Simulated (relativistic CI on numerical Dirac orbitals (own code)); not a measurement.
Energy levels of Mc XXIV

These numbers are calculated, not measured: Dirac-Coulomb-Breit CI, separate exchange-only KLI orbitals for each configuration, model QED (radiative potential, 1s self-energy scaled to tabulated hydrogen-like ionisation energies up to Z = 110 and extrapolated), unscaled Slater integrals (own radial code, finite nucleus).

Configurations in the expansion (outside the closed core [Xe] 4f14 5d10 6p6): 5f6.6s2, 5f8, 5f7.6s, 5f7.7s, 5f4.6s2.7s2, 5f6.7s2. Levels of other configurations are missing.

The lowest level is 5f6.6s2 3P_0, with 42 % of that term; Hund's rules for 5f6.6s2 give 7F with J = 0, of which the calculation keeps J, while another term leads.

```tsv
No.	Configuration	Term	J	E (eV)	%	Next component (%)	Lifetime (s)	jj configuration (%)
1	5f6.6s2	3P	0	0.0000	42	40 5D		5f5/2^6 (96)
2	5f6.6s2	5D	1	7.0539	53	29 7F	1.35e-04	5f5/2^5 5f7/2 (96)
3	5f6.6s2	7F	2	10.5949	32	27 5D	1.07e-03	5f5/2^5 5f7/2 (75)
4	5f6.6s2	3H	6	11.3448	20	19 3K		5f5/2^5 5f7/2 (96)
5	5f6.6s2	7F	3	12.1964	23	14 3F	1.30e-02	5f5/2^5 5f7/2 (78)
6	5f6.6s2	7F	4	13.3285	18	17 5G	4.30e-02	5f5/2^5 5f7/2 (77)
7	5f6.6s2	5G	5	13.6385	17	15 3H	1.42e-02	5f5/2^5 5f7/2 (79)
8	5f6.6s2	7F	0	15.6445	58	23 3P	4.48e-05	5f5/2^4 5f7/2^2 (91)
9	5f6.6s2	7F	2	16.8122	22	20 5D	6.94e-05	5f5/2^4 5f7/2^2 (77)
10	5f6.6s2	5G	6	17.9748	27	23 5L	1.49e-04	5f5/2^4 5f7/2^2 (92)
11	5f6.6s2	7F	3	18.1602	37	22 3G	1.32e-04	5f5/2^4 5f7/2^2 (67)
12	5f6.6s2	7F	1	18.8945	33	21 3P	9.18e-05	5f5/2^4 5f7/2^2 (81)
13	5f6.6s2	7F	4	19.2655	35	23 3H	1.77e-04	5f5/2^4 5f7/2^2 (66)
14	5f6.6s2	5L	7	19.6595	31	28 3K	1.77e-04	5f5/2^4 5f7/2^2 (98)
15	5f6.6s2	7F	5	19.6704	30	22 3I	1.76e-04	5f5/2^4 5f7/2^2 (70)
16	5f6.6s2	5D	2	20.6548	29	18 5F	2.07e-04	5f5/2^4 5f7/2^2 (90)
17	5f6.6s2	3H	5	20.7287	20	18 3I	1.56e-04	5f5/2^4 5f7/2^2 (94)
18	5f6.6s2	3M	10	21.0970	33	22 1N		5f5/2^4 5f7/2^2 (97)
19	5f6.6s2	3K	8	21.3626	23	21 1L	2.36e-02	5f5/2^4 5f7/2^2 (94)
20	5f6.6s2	3F	3	21.4335	21	16 5G	4.30e-04	5f5/2^4 5f7/2^2 (89)
21	5f6.6s2	5H	4	21.6046	24	14 5G	4.79e-04	5f5/2^4 5f7/2^2 (88)
22	5f6.6s2	5G	2	21.7667	29	18 3P	8.52e-05	5f5/2^4 5f7/2^2 (89)
23	5f6.6s2	3H	6	22.3070	16	13 5H	9.78e-04	5f5/2^4 5f7/2^2 (83)
24	5f6.6s2	3M	9	22.4621	28	20 5L	4.46e-02	5f5/2^4 5f7/2^2 (91)
25	5f6.6s2	3G	4	22.5610	22	17 5G	4.28e-04	5f5/2^4 5f7/2^2 (94)
26	5f6.6s2	5G	3	22.7327	20	17 5H	9.48e-05	5f5/2^4 5f7/2^2 (88)
27	5f6.6s2	3H	5	22.8194	25	20 5I	2.49e-04	5f5/2^4 5f7/2^2 (93)
28	5f6.6s2	3I	6	23.1355	23	20 3H	2.05e-04	5f5/2^4 5f7/2^2 (92)
29	5f6.6s2	3K	7	23.4639	25	18 3L	2.03e-03	5f5/2^4 5f7/2^2 (88)
30	5f6.6s2	3I	6	23.5866	19	18 5I	8.42e-04	5f5/2^4 5f7/2^2 (94)
31	5f6.6s2	3L	8	23.7968	28	21 3M	5.81e-03	5f5/2^4 5f7/2^2 (91)
32	5f6.6s2	3H	4	24.0481	25	21 3G	1.33e-04	5f5/2^4 5f7/2^2 (88)
33	5f6.6s2	5D	0	24.6818	63	21 3P	1.60e-04	5f5/2^4 5f7/2^2 (61)
34	5f6.6s2	3I	7	24.9872	21	18 5H	1.54e-03	5f5/2^4 5f7/2^2 (80)
35	5f6.6s2	3H	5	25.0375	23	16 3I	3.69e-04	5f5/2^4 5f7/2^2 (73)
36	5f6.6s2	5G	2	25.1075	33	20 3F	4.69e-04	5f5/2^4 5f7/2^2 (82)
37	5f6.6s2	3F	3	25.2846	17	17 3G	2.45e-04	5f5/2^4 5f7/2^2 (72)
38	5f6.6s2	3F	4	26.1567	30	14 5D	1.52e-04	5f5/2^4 5f7/2^2 (67)
39	5f6.6s2	3K	8	26.2719	36	28 5I	1.52e-03	5f5/2^4 5f7/2^2 (71)
40	5f6.6s2	3D	1	26.5332	27	27 7F	3.68e-05	5f5/2^3 5f7/2^3 (76)
41	5f6.6s2	7F	6	26.6262	23	19 3I	7.22e-05	5f5/2^3 5f7/2^3 (68)
42	5f6.6s2	3F	4	26.8324	30	15 5D	2.13e-04	5f5/2^4 5f7/2^2 (86)
43	5f6.6s2	3F	3	26.8489	26	19 5F	5.18e-05	5f5/2^3 5f7/2^3 (74)
44	5f6.6s2	3G	5	27.0575	28	18 5F	2.94e-04	5f5/2^4 5f7/2^2 (81)
45	5f6.6s2	3K	6	27.7761	22	18 1I	2.58e-04	5f5/2^4 5f7/2^2 (61)
46	5f6.6s2	5G	2	27.7780	28	16 7F	6.94e-05	5f5/2^3 5f7/2^3 (64)
47	5f6.6s2	3P	1	27.7880	39	26 5D	1.47e-04	5f5/2^4 5f7/2^2 (62)
48	5f6.6s2	7F	5	27.9404	26	19 3H	7.64e-05	5f5/2^3 5f7/2^3 (63)
49	5f6.6s2	3H	4	27.9969	20	18 3G	8.56e-05	5f5/2^3 5f7/2^3 (50)
50	5f6.6s2	3O	10	28.7571	40	40 5L	1.56e-04	5f5/2^3 5f7/2^3 (96)
51	5f6.6s2	5L	7	28.7693	27	25 5H	9.62e-05	5f5/2^3 5f7/2^3 (84)
52	5f6.6s2	5D	3	28.8815	33	28 5H	8.15e-05	5f5/2^3 5f7/2^3 (84)
53	5f6.6s2	3F	2	29.0171	30	17 5F	1.60e-04	5f5/2^4 5f7/2^2 (67)
54	5f6.6s2	5L	8	29.2120	35	18 3K	1.01e-04	5f5/2^3 5f7/2^3 (86)
55	5f6.6s2	5L	9	29.2958	46	19 3M	1.96e-04	5f5/2^3 5f7/2^3 (89)
56	5f6.6s2	5D	4	29.4575	22	22 5I	1.04e-04	5f5/2^3 5f7/2^3 (82)
57	5f6.6s2	5H	5	29.9678	29	22 5G	9.96e-05	5f5/2^3 5f7/2^3 (94)
58	5f6.6s2	5H	6	30.0136	24	23 5I	1.01e-04	5f5/2^3 5f7/2^3 (85)
59	5f6.6s2	3D	3	30.0752	30	18 3F	3.12e-04	5f5/2^4 5f7/2^2 (67)
60	5f6.6s2	3I	5	30.0767	23	16 5F	7.25e-05	5f5/2^3 5f7/2^3 (84)
61	5f6.6s2	3O	11	30.1912	64	36 3N	3.19e-04	5f5/2^3 5f7/2^3 (100)
62	5f6.6s2	5P	1	30.3357	37	28 5F	6.18e-05	5f5/2^3 5f7/2^3 (97)
63	5f6.6s2	3H	4	30.3864	31	14 5I	2.37e-04	5f5/2^3 5f7/2^3 (52)
64	5f6.6s2	5G	6	30.4064	33	14 3K	9.29e-05	5f5/2^3 5f7/2^3 (85)
65	5f6.6s2	3K	7	30.6174	36	29 5I	1.70e-04	5f5/2^3 5f7/2^3 (97)
66	5f6.6s2	3O	12	30.6758	52	48 1Q	1.56e+00	5f5/2^3 5f7/2^3 (99)
67	5f6.6s2	3P	0	30.6991	46	23 1S	6.46e-05	5f5/2^3 5f7/2^3 (48)
68	5f6.6s2	5G	3	30.7529	23	21 3D	7.90e-05	5f5/2^3 5f7/2^3 (83)
69	5f6.6s2	5K	9	30.9020	34	26 3N	1.17e-04	5f5/2^3 5f7/2^3 (98)
70	5f6.6s2	3K	8	31.0137	35	27 3M	1.77e-04	5f5/2^3 5f7/2^3 (81)
```

Energies count from the lowest computed level; lifetimes are radiative, by E1, M1, E2, M2 decay to levels of this space only; some are left blank where a channel outside the calculation adds to the decay or the decay crosses a small, uncertain gap. Filled j subshells are mostly left out of the jj labels.

The mean weight of the leading LS term, summed over parents, in these 70 levels is 30 %, and that of the leading jj configuration (from the same eigenvectors) 82 %, so jj coupling describes them better and the LS labels are nominal.

At this charge energies of transitions that change n are usually good to better than 1 %, and those within a shell (Δn = 0) to a few per cent. Terms inside the open d or f shell come out 10 to 20 % too wide with unscaled integrals.

LS names give the leading component of a level, which can be under half, so a name can repeat, a term be missing and a line seem to break the LS rules.

Run time: the run behind this took 1 s (wall time) on one thread (processor not recorded).
